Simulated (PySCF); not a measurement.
Al2F2H4O4, neutral, multiplicity 1.

```xyz
12

Al    -0.0035    -1.4045     0.0000
Al     0.0035     1.4045     0.0000
F      0.0000     0.0000     1.1733
O      1.5349    -2.1109     0.0000
H      1.7076    -3.0551     0.0000
O     -1.4392    -2.2957     0.0000
H     -2.3448    -1.9784     0.0000
F      0.0000     0.0000    -1.1733
O      1.4392     2.2957     0.0000
H      2.3448     1.9784     0.0000
O     -1.5349     2.1109     0.0000
H     -1.7076     3.0551     0.0000
```

Geometry: B3LYP-D3(BJ)/def2-SVP. The isomer is the one that the SMILES or the coordinates give; other isomers of the formula were not compared. One conformer was computed; it need not be the lowest.

Calculation: PBE/pcSseg-1 (PySCF). Non-relativistic, no solvent.

Computed absolute GIAO shielding of each atom: isotropic value and principal components (ppm):
```csv
atom,σ(iso),σ11,σ22,σ33,span
Al1,493.5,429.0,459.7,591.7,162.6
Al2,493.5,429.0,459.7,591.7,162.6
F3,349.8,316.6,352.5,380.1,63.5
O4,334.1,311.0,322.4,369.0,58.0
H5,30.2,21.7,23.6,45.2,23.5
O6,331.5,302.3,315.6,376.7,74.3
H7,30.0,21.3,24.3,44.5,23.2
F8,349.8,316.6,352.5,380.1,63.5
O9,331.5,302.3,315.6,376.7,74.3
H10,30.0,21.3,24.3,44.5,23.2
O11,334.1,311.0,322.4,369.0,58.0
H12,30.2,21.7,23.6,45.2,23.5
```
